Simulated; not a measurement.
K, 19 electrons, occupied as [Ar] 4s1. Method: scalar-relativistic Kohn-Sham, exchange-only LDA, spin-polarised, spherical densities, finite nucleus; open shells are filled with parallel spins first; Fermi nuclear charge, rms radius 3.4349 fm; computed with a radial shooting solver on a logarithmic mesh with Libxc functionals.

Radial electron density D(r) = 4 pi r^2 rho(r):

| r (bohr) | D(r) (e/bohr) | spin D(r) |
|---|---|---|
| 0.00977 | 3.879 | 0.000857 |
| 0.01303 | 6.065 | 0.00133 |
| 0.01738 | 9.103 | 0.00196 |
| 0.02318 | 12.94 | 0.00269 |
| 0.03117 | 17.24 | 0.00335 |
| 0.04157 | 20.74 | 0.00349 |
| 0.05544 | 22.19 | 0.00260 |
| 0.07395 | 20.78 | 0.000429 |
| 0.09863 | 17.61 | -0.00224 |
| 0.1326 | 15.84 | -0.00307 |
| 0.1769 | 18.09 | 0.000244 |
| 0.2359 | 22.05 | 0.00569 |
| 0.3146 | 21.82 | 0.00653 |
| 0.4196 | 15.14 | 0.00122 |
| 0.5642 | 7.423 | 0.00191 |
| 0.7525 | 5.302 | 0.0136 |
| 1.004 | 6.549 | 0.0124 |
| 1.339 | 5.989 | -0.00875 |
| 1.785 | 3.337 | 0.00344 |
| 2.381 | 1.189 | 0.0875 |
| 3.201 | 0.3888 | 0.195 |
| 4.27 | 0.2510 | 0.233 |
| 5.695 | 0.1686 | 0.168 |
| 7.596 | 0.06671 | 0.0667 |
| 10.13 | 0.01287 | 0.0129 |
| 13.62 | 0.0009629 | 0.000963 |

D(r) has 3 maxima, at r = 0.0554, 0.270, 1.10 bohr, and minima at 0.132, 0.723 bohr, inside which lie 2.16, 10.35 electrons.

Timing: the calculation behind this took 3.1 s of wall time on one thread (processor not recorded).
